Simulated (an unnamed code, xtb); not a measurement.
CH2BeCl: which of two isomers lies lower

Structure a: `[BeH][CH]Cl`, a doublet. Structure b: `[Be][CH2]Cl`, a doublet. Both are isolated molecules in the gas phase, relaxed with PBE0-D3(BJ)/pcseg-1.

a (Å):

| atom | x (Å) | y (Å) | z (Å) |
| --- | --- | --- | --- |
| C | 1.0446 | 0.8717 | 0.8325 |
| Be | 0.4013 | 0.7133 | -0.6940 |
| Cl | 0.1333 | 1.6585 | 2.0753 |
| H | -0.0979 | 0.5784 | -1.9186 |
| H | 2.0109 | 0.5456 | 1.2263 |

b (Å):

```yaml
atoms:
  - { symbol: C, position_ang: [0.7783, 0.7309, 0.2602] }
  - { symbol: Be, position_ang: [-0.3920, 1.0534, -0.9415] }
  - { symbol: Cl, position_ang: [0.4679, 2.0682, 1.4622] }
  - { symbol: H, position_ang: [0.6711, -0.2138, 0.8081] }
  - { symbol: H, position_ang: [1.8293, 0.8196, -0.0425] }
```

Energies in hartree; the thermal terms are from PBE0-D3(BJ)/pcseg-1 harmonic frequencies (ideal gas, rigid rotor, one conformer each, 298.15 K, 1 atm) and include the zero-point energy:

```
                                a           b
E, CCSD(T)/def2-TZVPP  −513.604246  −513.606987
    zero-point energy     0.023085     0.027709
         H(298 K) − E     0.028189     0.032543
         G(298 K) − E    −0.003451     0.001140
```

Question: Work out ΔE, ΔE₀, ΔH and ΔG for a → b in kJ/mol (1 Eh = 2625.50 kJ/mol) and the equilibrium ratio [b]/[a].

Answer: 1. ΔE = −513.606987 − (−513.604246) = −0.002741 Eh = −7.20 kJ/mol.
2. ΔE₀ = ΔE + ΔZPE = −0.002741 + (+0.004624) Eh = +4.94 kJ/mol.
3. ΔH = ΔE + (+0.004354) Eh = +4.23 kJ/mol.
4. ΔG = ΔE + (+0.004591) Eh = +4.86 kJ/mol, so ΔS = (ΔH − ΔG)/T = −2.1 J/(mol K).
5. kT = 0.9442 mEh, so K = [b]/[a] = exp(−ΔG/kT) = exp(−1.96) ≈ 0.14.

Structure a is favoured at this temperature, against the order of the electronic energies. An error of 4 kJ/mol in ΔG would change K by a factor of 5. HF/def2-TZVPP gave ΔE the other sign. Mirror images and further conformers aren't counted.

As drawn, b has 1 C–H in place of 1 Be–H.

Other levels gave ΔE = −8.5 (PBE0-D3(BJ)/pcseg-1); +3.5 (HF/def2-TZVPP); −23.8 (MP2/def2-TZVPP) kJ/mol. Open shells are spin-unrestricted. The correlated steps freeze 6 core orbitals; the last core shell of Be is correlated, in a basis made for valence electrons. Programs: unnamed code.
